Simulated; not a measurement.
Isolated molecules relaxed with PBE0-D4/def2-TZVP; ΔE leaves out vibrations. CCSD(T)/CBS adds triple-zeta CCSD(T) − MP2 to the extrapolated MP2 energy (def2 sets, frozen cores). This one scheme is used for every species. DFT in def2-TZVPP. B3LYP here is the variant with VWN-RPA as its local correlation; programs differ in this. One conformer a species, not always the lowest.

Consider the formal exchange of groups at a C–Si bond: `Cl[SiH2]C[SiH2]Cl` + `O[SiH2]O` → `O[SiH](O)C[SiH2]Cl` + `[SiH3]Cl`.

`Cl[SiH2]C[SiH2]Cl`:

Z-matrix (Å, degrees):
```
Si
C 1 1.861
Cl 1 2.058 2 109.8
H 1 1.482 2 111.0 3 -118.7
H 1 1.482 2 111.0 3 118.8
Si 2 1.861 1 115.1 3 179.2
H 2 1.095 1 108.5 3 -58.9
H 2 1.095 1 108.5 3 57.5
Cl 6 2.058 2 109.8 1 180.0
H 6 1.482 2 111.0 1 61.2
H 6 1.482 2 111.0 1 -61.3
```

`O[SiH2]O`:

```xyz
7

O    -0.421   -0.076   -1.386
Si   -0.070    0.402    0.145
O     0.571   -0.791    1.073
H     0.310   -0.317   -1.957
H     0.968    1.458    0.158
H    -1.371    0.865    0.680
H     0.012   -1.539    1.286
```

`O[SiH](O)C[SiH2]Cl`:

Cartesian coordinates in Å:
```
O 1.382 1.339 -0.531
Si -0.240 1.121 -0.690
O -0.661 0.356 -2.075
C -0.704 0.136 0.822
Si 0.306 -1.391 1.120
Cl 0.372 -2.531 -0.617
H 1.838 1.828 -1.218
H -0.946 2.422 -0.763
H -0.404 -0.568 -2.142
H -0.586 0.774 1.706
H -1.762 -0.138 0.756
H 1.705 -1.077 1.483
H -0.300 -2.269 2.150
```

`[SiH3]Cl`:

Z-matrix (Å, degrees):
```
Si
Cl 1 2.054
H 1 1.481 2 108.5
H 1 1.481 2 108.5 3 -120.0
H 1 1.481 2 108.5 3 120.0
```

| level | ΔE (eV) |
| --- | --- |
| PBE0-D4 | -0.16 |
| B3LYP-D4 | -0.17 |
| PBE0 | -0.12 |
| HF/def2-TZVPP | -0.09 |

Task: What does CCSD(T)/CBS give? (Estimate.)

Result: Computed: -0.14 eV. The listed levels differ from it by -0.02, -0.03, 0.02, 0.05 eV.

Largest T1 diagnostic among the species: 0.011.

In def2-TZVPP, CCSD(T) changes the Hartree–Fock value by −0.05 eV (the triples alone add −0.01 eV) and MP2 changes it by −0.04 eV. The D4 term adds −0.07 eV with B3LYP and −0.04 eV with PBE0; it sums over pairs of atoms, weighted by their polarisabilities, and B3LYP, whose exchange is more repulsive, gets the larger term.

CCSD(T)/CBS has its own doubt, a few kJ/mol and more with outer-core shells, so smaller differences from it don't rank the levels.

Wall-clock times of runs on species here (5 to 13 atoms): PBE0-D4/def2-TZVPP single point (4 runs), 0.9 to 13 s each on 2 to 4 threads, plus one NVIDIA H100 GPU for one of the runs; B3LYP-D4/def2-TZVPP single point (4 runs), 1.3 to 18 s each on 2 to 4 threads, plus one NVIDIA H100 GPU for one of the runs; PBE0-D4/def2-TZVP relaxation (4 runs), 5.5 to 41 s each on 2 to 4 threads, plus one NVIDIA H100 GPU for 2 of the runs; PBE0-D4/def2-TZVP vibrational analysis (3 runs), 13 to 90 s each on 2 to 4 threads, plus one NVIDIA H100 GPU for one of the runs. They ran on AMD EPYC 7R13 or Arm Neoverse V1 (where recorded). Some hosts and some GPUs were shared, so the times are rough. The program was a development build.
